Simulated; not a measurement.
Basis-set extrapolation for CH$_{6}$Cl$_{2}$Si$_{2}$, SMILES `Cl[SiH2]C[SiH2]Cl` (PBE0-D4/def2-TZVP geometry, frozen core). Multiplicity 1, RHF reference.

```
                       def2-TZVPP    def2-QZVPP
                 HF  -1538.414576  -1538.460197
    MP2 correlation     -0.798280     -0.867832
CCSD(T) correlation     -0.906170       not run
```

Energies in hartree. Use E(X) = E(∞) + A·exp(−7.88·√X) for Hartree–Fock and E(X) = E(∞) + B·X^(−2.97) for correlation, with X = 3 and 4, and add CCSD(T) minus MP2 of the smaller set to the MP2 limit.

**Question.** What is the CCSD(T) energy at the basis-set limit?

**Answer.** HF limit: -1538.460197 + (-0.045621) × 0.13774 = -1538.46648. MP2 limit: -0.867832 + (-0.069552) × 0.74074 = -0.91935. Higher-order term: -0.906170 − (-0.798280) = -0.10789. Total: -1539.49372 hartree, 454.1 kJ/mol below CCSD(T)/def2-TZVPP.

Wall times of runs on this molecule (11 atoms): CCSD(T)/def2-TZVPP single point, 7 s; PBE0-D4/def2-TZVP vibrational analysis, 90 s. They ran on one NVIDIA H100 GPU, with 2 threads (processor not recorded). Some GPUs were shared with other jobs. The program was a development build.
